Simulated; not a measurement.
Species: Pu78+. Configuration: [Ne] 3s2 3p4 (the NIST ground configuration).

Calculated with a radial shooting solver on a logarithmic mesh with Libxc functionals: Dirac Kohn-Sham, PBE, spin-unpolarised, spherical densities, finite nucleus; open shells fill j = l - 1/2 first; Fermi nuclear charge, rms radius 5.8948 fm.

Energy parts (eV):
total: -591471.82
kinetic: 773895.00
electron-nucleus: -1407851.09
Hartree: 48892.36
exchange-correlation: -6408.09

Orbitals (lengths in bohr, moments of r in powers of bohr; <r^-3> diverges for s and p1/2; r(max) is where P^2 peaks):
[
 {"orbital": "1s1/2", "occ.": "2", "eigenvalue (eV)": "-129124.0", "<r>": "0.01323", "<r^-3>": "-", "<r^2>": "0.0002464", "r(max)": "0.007817", "small-component weight": "1.34e-01"},
 {"orbital": "2s1/2", "occ.": "2", "eigenvalue (eV)": "-29945.37", "<r>": "0.05421", "<r^-3>": "-", "<r^2>": "0.003549", "r(max)": "0.04679", "small-component weight": "3.22e-02"},
 {"orbital": "2p1/2", "occ.": "2", "eigenvalue (eV)": "-29251.38", "<r>": "0.04371", "<r^-3>": "-", "<r^2>": "0.002426", "r(max)": "0.03315", "small-component weight": "3.23e-02"},
 {"orbital": "2p3/2", "occ.": "4", "eigenvalue (eV)": "-24909.06", "<r>": "0.05392", "<r^-3>": "39110", "<r^2>": "0.003534", "r(max)": "0.04221", "small-component weight": "2.72e-02"},
 {"orbital": "3s1/2", "occ.": "2", "eigenvalue (eV)": "-11927.07", "<r>": "0.1339", "<r^-3>": "-", "<r^2>": "0.02063", "r(max)": "0.1277", "small-component weight": "1.26e-02"},
 {"orbital": "3p1/2", "occ.": "2", "eigenvalue (eV)": "-11666.92", "<r>": "0.1246", "<r^-3>": "-", "<r^2>": "0.01817", "r(max)": "0.1174", "small-component weight": "1.25e-02"},
 {"orbital": "3p3/2", "occ.": "2", "eigenvalue (eV)": "-10495.61", "<r>": "0.1400", "<r^-3>": "11590", "<r^2>": "0.02275", "r(max)": "0.1333", "small-component weight": "1.11e-02"},
 {"orbital": "3d3/2", "occ.": "0", "eigenvalue (eV)": "-10169.06", "<r>": "0.1189", "<r^-3>": "2126", "<r^2>": "0.01637", "r(max)": "0.1007", "small-component weight": "1.09e-02"},
 {"orbital": "3d5/2", "occ.": "0", "eigenvalue (eV)": "-9916.142", "<r>": "0.1235", "<r^-3>": "1618", "<r^2>": "0.01755", "r(max)": "0.1049", "small-component weight": "1.05e-02"},
 {"orbital": "4s1/2", "occ.": "0", "eigenvalue (eV)": "-6296.232", "<r>": "0.2528", "<r^-3>": "-", "<r^2>": "0.07232", "r(max)": "0.2561", "small-component weight": "6.49e-03"}
]

The highest occupied level is 3p3/2 at -10495.6 eV. The electron density at the nucleus is 7.211e+06 e/bohr^3. For comparison, the ionisation energy in NIST's Atomic Spectra Database is 10570 eV (theoretical). In exact Kohn-Sham theory the highest level is minus the ionisation energy; the functional's error, spin-orbit coupling or QED terms that a run lacks, the filling of open shells and the uncertainty of a tabulated value can all part the two.

Beside tabulated values, note that spin-unpolarised runs miss the spin-polarisation part of the exchange energy of open shells.

The run behind this took 0.06 s of wall time on one thread (processor not recorded).
